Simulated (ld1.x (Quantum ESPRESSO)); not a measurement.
The numbers below are computed, except where a source is named.
Pseudopotentials across the periodic table

Generated with ld1.x 7.5 (TM, RRKJ, ultrasoft, PAW), atompaw 4.2 or ONCVPSP 4.0.1. The cutoff is in Ry: for ld1.x and atompaw files where the sum of valence levels is converged to 10 mRy in a Bessel basis, for ONCV files where the hardest occupied wave has 1 mHa per electron of residual kinetic energy. The error is the largest all-electron minus pseudo excitation energy over each file’s own test configurations (ionisations up to +4, promotions, holes and added fractions of an electron), all of which were solved. The labels leave out finer settings (local radius, basis sizes, second energies), which also bear on the numbers. Spin-polarised tests are not counted. The rows are a selection from randomly drawn settings: files with unsolved tests, undetermined cutoffs or missed reference levels are left out.

A true bound ghost makes a file unfit for plane-wave use even where its test errors are small: the radial tests pick states by their node count and pass the ghost by.

```tsv
element	potential	cutoff (Ry)	largest error (meV)	bound ghosts
He	ultrasoft, LDA (PZ), scalar-relativistic, rc 0.82/0.94 (sp), local smoothed, core correction no, reference 1s2	55	+9.4	none
Mg	TM, PBE, non-relativistic, rc 1.85/2.10/2.30 (spd), local smoothed, core correction no, reference 3s1.5 3p0.5	6	+92	none
S	TM, LDA (PZ), non-relativistic, rc 1.45/1.60/1.55 (spd), local p, core correction no, reference 3s1.75 3p4.25	35	+361	none
S	RRKJ, revPBE, non-relativistic, rc 1.25/1.75/1.45 (spd), local smoothed, core correction yes, reference 3s1.5 3p4.5	45	+311	none
I	TM, PBE, scalar-relativistic, rc 1.55/1.50/1.35 (spd), local d, core correction yes, reference 4d10 5s2 5p5	110	-445	s, p
Po	TM semilocal, PBE, scalar-relativistic, rc 1.95/2.25/2.15 (spd), local p, core correction no, reference 6s1 6p5	25	-19	none
```

(1) Fill in the row for Ar: ultrasoft, LDA (PZ), scalar-relativistic, rc 1.10/1.25 (sp), local smoothed, core correction yes, reference 3s2 3p6.

## Answers

(1) cutoff 35 Ry, largest error +70 meV, bound ghosts: none.

Timing: 7 timed runs behind this took 0.5 to 2.5 s of wall time each (median 0.9 s), on one thread (processor not recorded).
